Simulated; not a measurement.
Compare A (`CB(Br)CF`) with its isomer B (`BCC(F)Br`).

Gas-phase electronic energies from the program, PBE0-D4/def2-TZVP geometries. CCSD(T)/CBS adds triple-zeta CCSD(T) − MP2 to the extrapolated MP2 energy (def2 sets, frozen cores). DFT in def2-TZVPP. B3LYP here is the variant with VWN-RPA as its local correlation; programs differ in this. For Br outer-core shells are correlated without core-valence functions, which leaves a few kJ/mol of doubt a bond. Scalar relativity is left out up to krypton. One conformer a species, not always the lowest.

Problem. Which is lower in electronic energy at CCSD(T)/CBS, and by how much? (An estimate is asked.)

Solution. The calculation gave: A, by 178.4 kJ/mol.

Problem. Give E(B) − E(A) in kJ/mol with PBE0-D4, B3LYP, PBE-D4, HF/def2-TZVPP, r2SCAN-D4, CCSD(T)/def2-TZVPP, B3LYP-D4. (An estimate is asked.)

Solution. The program gave: PBE0-D4 181.5, B3LYP 176.9, PBE-D4 178.9, HF/def2-TZVPP 174.5, r2SCAN-D4 181.7, CCSD(T)/def2-TZVPP 176.7, B3LYP-D4 176.9. None reverses the order clearly.

Largest T1 diagnostic: 0.010.

Wall times of runs on species here (10 atoms): PBE-D4/def2-TZVPP single point (2 runs), 2.5 to 4.2 s each; CCSD(T)/def2-TZVPP single point (2 runs), 3.4 to 6.3 min each. They ran on 4 threads of Arm Neoverse N1 or Arm Neoverse V2. The hosts were shared, so the times are rough. The program was a development build.
